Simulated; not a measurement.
Reactions of `O[SiH2]C[SiH](O)F`.

Program: an electronic-structure code. Geometries: PBE0-D4/def2-TZVP. ΔE: electronic, gas phase. CBS: MP2 limit from def2 TZ/QZ plus the TZ coupled-cluster correction, frozen cores. This one scheme is used for every species. DFT in def2-TZVPP. For Ge outer-core shells are correlated without core-valence functions, which leaves a few kJ/mol of doubt a bond. Scalar relativity is left out up to krypton. One conformer a species, not always the lowest.

```tsv
reaction	PBE-D4 (kcal/mol)
`O[SiH2]C[SiH](O)F` + H₂ → `C[SiH](O)F` + `O[SiH3]`	2.9
`O[SiH2]C[SiH](O)F` + H₂O → `O[SiH](O)F` + `C[SiH2]O`	-18.9
`O[SiH2]C[SiH](O)F` + `C#[C][GeH2][F]` → `O[Si@H](F)C[Si@H](O)F` + `C#[C][GeH3]`	-23.7
`O[SiH2]C[SiH](O)F` + `CC(O)(F)F` → `O[SiH2]C(O)(F)F` + `CC[SiH](O)F`	20.7
`O[SiH2]C[SiH](O)F` + `O[Si](F)(F)CCl` → `O[SiH2]C[Si](O)(F)F` + `O[SiH](F)CCl`	-0.6
`O[SiH2]C[SiH](O)F` + `NB1C=N1` → `O[SiH](F)C[SiH3]` + `NB1N=C1O`	23.3
`O[SiH2]C[SiH](O)F` + `O[SiH2]O[SiH](O)O` → `O[SiH](O)O[SiH](O)F` + `O[SiH2]C[SiH2]O`	-0.1
`O[SiH2]C[SiH](O)F` + `N[SiH2][SiH3]` → `O[SiH2]N[SiH2][SiH3]` + `C[SiH](O)F`	-11.5
`O[SiH2]C[SiH](O)F` + CH₃OH → `COC[SiH2]O` + `O[SiH2]F`	30.8
`O[SiH2]C[SiH](O)F` + `C=NC=O` → `C=N[SiH](O)F` + `O=CC[SiH2]O`	-1.1
```

Give the CCSD(T)/CBS values in the same order. (An estimate is asked.)

The calculation gave: 2.1, -20.9, -25.5, 22.8, -0.4, 29.8, -0.2, -13.2, 32.2, -4.0 kcal/mol.

Largest T1 diagnostic: 0.016, for `C=NC=O`.

Wall-clock times of runs on species here (2 to 14 atoms): PBE-D4/def2-TZVPP single point (30 runs), 0.1 to 16 s each on 2 to 4 threads, plus one NVIDIA H100 GPU for 7 of the runs; PBE0-D4/def2-TZVP vibrational analysis (20 runs), 0.15 s to 5.1 min each on 2 to 4 threads. They ran on various AMD EPYC, Arm Neoverse and Intel Xeon processors (where recorded). Some hosts and some GPUs were shared, so the times are rough. The program was a development build.
